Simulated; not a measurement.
Kinetic energies: the exact non-interacting value of the Kohn-Sham orbitals and orbital-free approximations, as 100 (|E| - |E exact|)/|E exact|, negative where the magnitude is too small. Species: Kr [Kr]; Fr4+ [Hg] 6p3; Og [Rn] 5f14 6d10 7s2 7p6. All-electron calculation, non-relativistic Kohn-Sham, exchange-only B88, spin-polarised, spherical densities, point nucleus. Program: a radial shooting solver on a logarithmic mesh with Libxc functionals. Every spin shell is full or empty, so the densities are truly spherical. Functionals are evaluated on that one density, not self-consistently.

| functional | Kr | Fr4+ | Og |
|---|---|---|---|
| exact (hartree) | 2752.10 | 22472.5 | 46324.4 |
| Thomas-Fermi | -5.87 | -4.48 | -4.08 |
| von Weizsacker | -53.66 | -65.58 | -68.95 |
| TF + vW | +40.46 | +29.94 | +26.98 |
| TF + vW/9 | -0.73 | -0.65 | -0.63 |
| TF + vW/5 | +3.39 | +2.41 | +2.13 |
| LC94 | +0.04 | +0.04 | +0.03 |
| APBEK | +0.11 | +0.06 | +0.04 |
| revAPBEK | +0.33 | +0.19 | +0.15 |
| Perdew 92 | -0.72 | -0.65 | -0.62 |
| Thakkar | -0.48 | -0.79 | -0.89 |
| Pearson | -1.06 | -0.80 | -0.74 |
| PG1 | +17.19 | +12.02 | +10.67 |
| DePristo-Kress | -0.08 | -0.19 | -0.22 |
| Ernzerhof | -0.39 | -0.45 | -0.46 |

Cost: 3 timed runs behind this took 0.2 to 0.39 s of wall time each, on one thread (processor not recorded).
